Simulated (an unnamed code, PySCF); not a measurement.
Gas-phase reaction 2 R1 → P1, each structure at its B3LYP-D3(BJ)/def2-SVP stationary point, reached from a drawn start (curvature not checked).
R1, Cl3Fe (SMILES [Cl][Fe]([Cl])[Cl]) (charge 0, multiplicity 6):
```xyz
4

Fe    -0.00007     0.00001    -0.00218
Cl     2.15053    -0.00966    -0.00826
Cl    -1.06692     1.86737    -0.00099
Cl    -1.08353    -1.85772     0.01153
```
P1, Cl6Fe2 (SMILES [Cl][Fe]1([Cl])<-[Cl][Fe]([Cl])([Cl])<-[Cl]1) (charge 0, multiplicity 11):
```xyz
8

Fe     1.6420    -0.0016     0.0014
Fe    -1.6420     0.0016    -0.0011
Cl     0.0017     1.7096     0.0049
Cl    -0.0017    -1.7096    -0.0022
Cl     2.7553    -0.0067     1.8358
Cl     2.7551     0.0014    -1.8331
Cl    -2.7581    -0.0009     1.8316
Cl    -2.7523     0.0062    -1.8373
```

P less R. No zero-point or thermal terms; open shells are unrestricted; no spin–orbit coupling. One arrangement of each flexible species, with no search for the lowest. The spin states of the d-block species are the ones drawn and need not be the lowest.

Cores are frozen in the correlated methods.

The values were computed with the unnamed code; PySCF for the D3/D4 terms. All values are computed, each at the level named.

```
level                   reaction energy (eV)
----------------------  --------------------
PBE/def2-TZVPP                        -1.260
PBE-D3(BJ)/def2-TZVPP                 -1.459
BLYP-D3(BJ)/def2-TZVPP                -1.479
BLYP-D4/def2-TZVPP                    -1.448
B3LYP-D4/def2-TZVPP                   -1.533
wB97X-V/def2-TZVPP                    -1.577
MP2/def2-QZVPP                        -1.637
SCS-MP2/def2-QZVPP                (withheld)
CCSD(T)/def2-SVP                  (withheld)
```

Some entries are withheld; supply them.


- SCS-MP2/def2-QZVPP, reaction energy (eV): -1.522
- CCSD(T)/def2-SVP, reaction energy (eV): -1.841
